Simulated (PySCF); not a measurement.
C₃H₁₂NSi₂ (doublet state).
Cartesian coordinates in Å at the GFN2-xTB level; atoms count from 1:
```
atom  x, y, z in Å
C1    -1.355   -1.497   -0.375
C2    -1.465   -0.574    0.765
N3    -0.619    0.608    0.572
C4    -1.081    1.493   -0.467
Si5    1.069    0.541    0.958
Si6    2.416   -0.532   -0.591
H7    -2.042   -1.434   -1.198
H8    -0.426   -2.010   -0.542
H9    -1.125   -1.048    1.691
H10   -2.496   -0.232    0.902
H11   -2.147    1.691   -0.332
H12   -0.540    2.434   -0.394
H13   -0.930    1.090   -1.474
H14    1.419    1.960    1.122
H15    1.074   -0.094    2.283
H16    3.812   -0.090   -0.525
H17    1.984   -0.308   -1.978
H18    2.443   -1.992   -0.428
```

The hyperfine couplings belong to this conformer and change with its torsions.

Identity: `[CH2]CN(C)[SiH2][SiH3]` [radical].

Computed with UKS B3LYP, pcH-1 on C H N Si, non-relativistic, mean-field spin-orbit, GIAO in PySCF 2.14.0. The structure is a single GFN2-xTB conformer in the gas phase; no vibrational or solvent corrections. The geometry wasn't refined by DFT: couplings that depend on bond lengths, twists or pyramidal angles can differ widely from those at the functional's own minimum. No stability test was run, so a lower SCF solution isn't excluded.

Task: Where do the isotropic ENDOR lines of C1, C2, N3, H7/H8, H9/H10, H16/H17/H18, H14/H15, Si5 and Si6 fall at 344.7 mT, to first order?

Result: ν± = |νn ± a/2|, one line for each electron-spin manifold; νn = |g_N| × 7.62259 MHz/T × B.

```tsv
nuclei	isotope	g_N	νn (MHz)	a_iso (MHz)	lower line (MHz)	upper line (MHz)
C1	13C	1.4048	3.69	99.50	46.06	53.44
C2	13C	1.4048	3.69	-24.18	8.40	15.78
N3	14N	0.4038	1.06	19.00	8.44	10.56
H7/H8	1H	5.5857	14.68	-58.76	14.70	44.05
H9/H10	1H	5.5857	14.68	23.96	2.70	26.66
H16/H17/H18	1H	5.5857	14.68	0.88	14.23	15.12
H14/H15	1H	5.5857	14.68	0.66	14.35	15.01
Si5	29Si	-1.1106	2.92	2.37	1.74	4.10
Si6	29Si	-1.1106	2.92	2.35	1.74	4.09
```

The rows for 13C and 29Si, of low natural abundance, apply to labelled samples.

Task: Which pairs are centred on the nuclear Larmor frequency, and which on half the coupling?

Result: Centred on νn, since |a| < 2νn: H9/H10, H16/H17/H18, H14/H15, Si5 and Si6. Centred on |a|/2 and split by 2νn: C1, C2, N3 and H7/H8.

Task: At what field would the lower line of N3 fall to zero frequency?

Result: Where νn = |a|/2, that is B = 9.50 MHz/(0.4038 × 7.62259 MHz/T) = 3090 mT, as far as first order holds there.

Nuclei that the bonding pattern makes equivalent are averaged, as if the motion that swaps them (rotation, inversion, ring flip) were fast. The 1H value of +24.0 MHz is a mean of couplings from 3.7 to 44.2 MHz in this one geometry, not an average over conformers.

Timing: the PySCF run behind this (18 atoms in its input) needed 3 min (wall time) on one thread of Intel Xeon at 2.5 GHz, with a peak memory of 0.97 GiB. The host was shared with other jobs, which can slow a run.
